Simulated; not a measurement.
A geometry optimisation was started from the structure below. [HOSi]+ (intended: bonds O1–Si2, Si2–H3), positions of O1 and Si2 exchanged.

```xyz
3

O     -0.0108     0.0008    -0.0002
Si     1.4696    -0.0454     0.0272
H     -1.4588     0.0446    -0.0270
```
Charge +1, spin multiplicity 1.

Calculation: PBE/6-31G, restricted as run.

After 7 energy evaluations the energy has fallen by 2.59 eV and it rearranges. Against the start: Newly counted as bonds: O1–H3 (1.45 → 0.98 Å). The end point (C∞v): minimum.

Final geometry:
```xyz
3

O     -0.2167     0.0067    -0.0040
Si     1.4117    -0.0435     0.0261
H     -1.1950     0.0368    -0.0221
```

The intended structure (bonds O1–Si2, Si2–H3) lies 2.86 eV higher at this level. Bonds are judged by distance (1.2 times the sum of covalent radii, 1.32 for bridging hydrogen, 1.5 where pieces are held stiffly; atoms across a flat four-ring of two O, N, S or halogen bridges, and doubly bridged s-block atoms, are not joined).
